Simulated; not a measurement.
`C[Se][Ge]([Cl])([Cl])[Se]C`, relaxed with RKS PBE0-D4/def2-TZVP from a PBE-D4/def2-SVP geometry. The force threshold is 0.005 eV/Å; the program also tests the step.

The species carries charge 0 and has multiplicity 1.

Start:

```xyz
13

C     0.576    2.569    1.762
Se    1.880    1.205    1.171
Ge    0.286   -0.072    0.016
Cl   -1.347   -0.660    1.363
Cl   -0.758    1.170   -1.465
Se    1.214   -1.964   -1.015
C    -0.510   -2.583   -1.759
H     1.156    3.309    2.342
H    -0.193    2.099    2.402
H     0.114    3.051    0.881
H    -1.220   -2.788   -0.938
H    -0.283   -3.515   -2.310
H    -0.915   -1.821   -2.449
```

```json
{"step": "1", "energy (eV)": "-214407.6568", "largest force (eV/Å)": "0.574", "largest move (Å)": "0.000"}
{"step": "2", "energy (eV)": "-214407.7169", "largest force (eV/Å)": "0.185", "largest move (Å)": "0.035"}
{"step": "3", "energy (eV)": "-214407.7212", "largest force (eV/Å)": "0.068", "largest move (Å)": "0.036"}
{"step": "4", "energy (eV)": "-214407.7230", "largest force (eV/Å)": "0.019", "largest move (Å)": "0.020"}
{"step": "5", "energy (eV)": "-214407.7233", "largest force (eV/Å)": "0.011", "largest move (Å)": "0.009"}
{"step": "6", "energy (eV)": "-214407.7237", "largest force (eV/Å)": "0.003", "largest move (Å)": "0.017"}
{"step": "7", "energy (eV)": "-214407.7238", "largest force (eV/Å)": "0.002", "largest move (Å)": "0.011"}
```

End:

```xyz
13

C     0.590    2.570    1.765
Se    1.832    1.191    1.143
Ge    0.236   -0.058    0.012
Cl   -1.367   -0.635    1.343
Cl   -0.792    1.161   -1.448
Se    1.175   -1.926   -0.995
C    -0.497   -2.592   -1.761
H     1.195    3.270    2.339
H    -0.170    2.125    2.404
H     0.141    3.076    0.914
H    -1.206   -2.817   -0.967
H    -0.232   -3.504   -2.293
H    -0.905   -1.862   -2.455
```

It took 24 s on 4 threads of an AMD EPYC 7R13 on a shared host and a share of an NVIDIA H100 80 GB, with 1.2 GiB of host memory at the peak.
